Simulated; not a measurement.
All-electron atom: the hassium ion Hs11+ in [Rn] 5f11 (the NIST ground configuration). Method: non-relativistic Kohn-Sham, TPSS, spin-polarised, spherical densities, point nucleus; open shells are filled with parallel spins first (spin-orbit coupling, left out, can overturn this in heavy ions); meta-GGA in the generalised Kohn-Sham scheme; relativity is left out, which matters for an element this heavy; computed with a radial shooting solver on a logarithmic mesh with Libxc functionals.

Normalised radial functions P(r) = r R(r), r in bohr:

```
   r/bohr * 6p up (the largest magnitude, 1.12, reaches the edge; | marks zero)
 0.002236                             *
 0.002582                             *
 0.002982                             *
 0.003444                             *
 0.003977                             |*
 0.004593                             |*
 0.005305                             |*
 0.006078                             |*
 0.007019                             |*
 0.008106                             | *
 0.009362                             | *
  0.01081                             |  *
  0.01249                             |  *
  0.01442                             |   *
  0.01652                             |   *
  0.01908                             |    *
  0.02204                             |    *
  0.02545                             |     *
  0.02939                             |     *
  0.03394                             |    *
   0.0392                             |   *
  0.04491                             |  *
  0.05186                             |*
   0.0599                           * |
  0.06917                         *   |
  0.07989                       *     |
  0.09226                     *       |
   0.1066                     *       |
   0.1221                       *     |
    0.141                           * |
   0.1628                             |  *
    0.188                             |       *
   0.2172                             |          *
   0.2508                             |         *
   0.2896                             |     *
   0.3318                            *|
   0.3832                     *       |
   0.4426               *             |
   0.5111              *              |
   0.5903                  *          |
   0.6817                           * |
   0.7873                             |         *
    0.902                             |                  *
    1.042                             |                         *
    1.203                             |                          *
    1.389                             |                       *
    1.605                             |                 *
    1.853                             |          *
     2.14                             |     *
    2.452                             |  *
    2.832                             |*
     3.27                             *
    3.777                             *
```

6p up: eigenvalue -199.58 eV, 4 radial nodes at r = 0.0550, 0.149, 0.328, 0.696 bohr, <r> = 1.22 bohr, 90 % of the charge inside 1.70 bohr.

Timing: the run behind this took 0.26 s (wall time) on one thread (processor not recorded).
